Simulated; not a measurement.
Question: All-electron atom: Am in [Rn] 5f(up 5, down 2) 7s2 (spins set by hand, not the high-spin state). All-electron calculation, scalar-relativistic Kohn-Sham, PBE, spin-polarised, spherical densities, finite nucleus; Fermi nuclear charge, rms radius 5.9048 fm. Program: a radial shooting solver on a logarithmic mesh with Libxc functionals. Some entries of the table are withheld. Estimate them.

| orbital | occ. | eigenvalue (eV) | <r> (bohr) | <r^2> (bohr^2) |
|---|---|---|---|---|
| 1s down | 1 | -125399.6 | 0.01301 | 0.0002390 |
| 1s up | 1 | -125399.6 | 0.01301 | 0.0002390 |
| 2s up | 1 | -23740.07 | 0.05460 | 0.003554 |
| 2s down | 1 | -23740.06 | 0.05460 | 0.003554 |
| 2p up | 3 | -19509.36 | 0.05131 | 0.003231 |
| 2p down | 3 | -19509.35 | 0.05131 | 0.003231 |
| 3s up | 1 | -6055.664 | 0.1409 | 0.02276 |
| 3s down | 1 | -6055.352 | 0.1409 | 0.02276 |
| 3p up | 3 | -4889.677 | 0.1459 | 0.02471 |
| 3p down | 3 | -4889.350 | 0.1459 | 0.02471 |
| 3d up | 5 | -3924.095 | 0.1329 | 0.02063 |
| 3d down | 5 | -3923.839 | 0.1329 | 0.02063 |
| 4s up | 1 | -1570.941 | 0.3041 | 0.1043 |
| 4s down | 1 | -1570.740 | 0.3041 | 0.1043 |
| 4p up | 3 | -1190.318 | 0.3288 | 0.1227 |
| 4p down | 3 | -1190.153 | 0.3288 | 0.1227 |
| 4d up | 5 | -823.3504 | 0.3405 | 0.1333 |
| 4d down | 5 | -823.1677 | 0.3405 | 0.1333 |
| 4f up | 7 | -440.7799 | 0.3338 | 0.1300 |
| 4f down | 7 | -440.4834 | 0.3338 | 0.1300 |
| 5s up | 1 | -352.7586 | 0.6267 | 0.4389 |
| 5s down | 1 | -351.7634 | 0.6260 | 0.4379 |
| 5p up | 3 | -233.3263 | 0.7071 | 0.5609 |
| 5p down | 3 | -232.0131 | 0.7060 | 0.5593 |
| 5d up | 5 | -111.8624 | 0.8249 | 0.7726 |
| 5d down | 5 | -110.2480 | 0.8235 | 0.7704 |
| 6s up | 1 | -51.3817 | 1.384 | 2.142 |
| 6s down | 1 | -49.7707 | 1.391 | 2.163 |
| 6p up | 3 | -23.4012 | 1.737 | 3.408 |
| 6p down | 3 | -22.2085 | 1.756 | 3.485 |
| 7s up | 1 | -3.9557 | 4.047 | (1) |
| 7s down | 1 | -3.7715 | 4.133 | (2) |
| 5f up | 5 | -3.2328 | 1.345 | 2.315 |
| 5f down | 2 | -1.6560 | 1.402 | 2.610 |

Answer: 
(1) 7s up <r^2> (bohr^2): 18.63
(2) 7s down <r^2> (bohr^2): 19.43

Cost: the run behind this took 0.34 s on one thread (processor not recorded).
